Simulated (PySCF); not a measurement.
Compound: [WCl(CO)5]-, C5ClO5W (charge -1 and singlet state).
Bonds: W1–Cl2, W1–C3, W1–C5, W1–C7, W1–C9, W1–C11, C3–O4, C5–O6, C7–O8, C9–O10, C11–O12.

Method used: PBE0-D3(BJ)/def2-SVP geometry optimisation, gas phase, def2 core potentials past Kr in PySCF.

Task: How far are the bound atoms from W1?

Result: 6 atoms: C3 1.976 Å, C7 2.058 Å, C9 2.058 Å, C11 2.058 Å, C5 2.059 Å, Cl2 2.567 Å. The nearest atom not counted as bound is O4, at 3.14 Å.

Task: List the angles at W1.

Result: 
```csv
angle,degrees,distance of the outer atoms (Å)
Cl2–W1–C3,179.8,4.54
C5–W1–C7,179.5,4.12
C9–W1–C11,178.3,4.12
C3–W1–C9,90.9,2.88
C3–W1–C11,90.8,2.87
C3–W1–C7,90.3,2.86
C3–W1–C5,90.2,2.86
C7–W1–C9,90.0,2.91
C5–W1–C9,90.0,2.91
C5–W1–C11,90.0,2.91
C7–W1–C11,90.0,2.91
Cl2–W1–C5,89.8,3.29
Cl2–W1–C7,89.7,3.28
Cl2–W1–C9,89.3,3.27
Cl2–W1–C11,88.9,3.26
```

Task: What is the shape at W1?

Result: Octahedral: the three widest angles are 179.8°, 179.5° and 178.3°, the others run from 88.9° to 90.9°. The W–C distances aren't all alike: 1.976 to 2.059 Å.

Task: What are the other bond lengths?

Result: C3–O4 1.166 Å; C5–O6 and 3 like bonds 1.151 Å.

Task: Give some angles away from the centre.

Result: W1–C3–O4 179.8°, W1–C5–O6 178.2°, W1–C9–O10 178.9°.

Point group: C4v (tolerance 0.08 Å). Charge -1, singlet. The geometry's basis has no diffuse functions, a weakness for an anion. PBE0-D3(BJ)/def2-SVP frequencies: not computed here.

Timing: the PBE0-D3(BJ)/def2-SVP geometry optimisation behind this (12 atoms in its input) took 3.5 min of wall time on one thread of Arm Neoverse V2, with a peak memory of 0.95 GiB. The host was shared with other jobs.
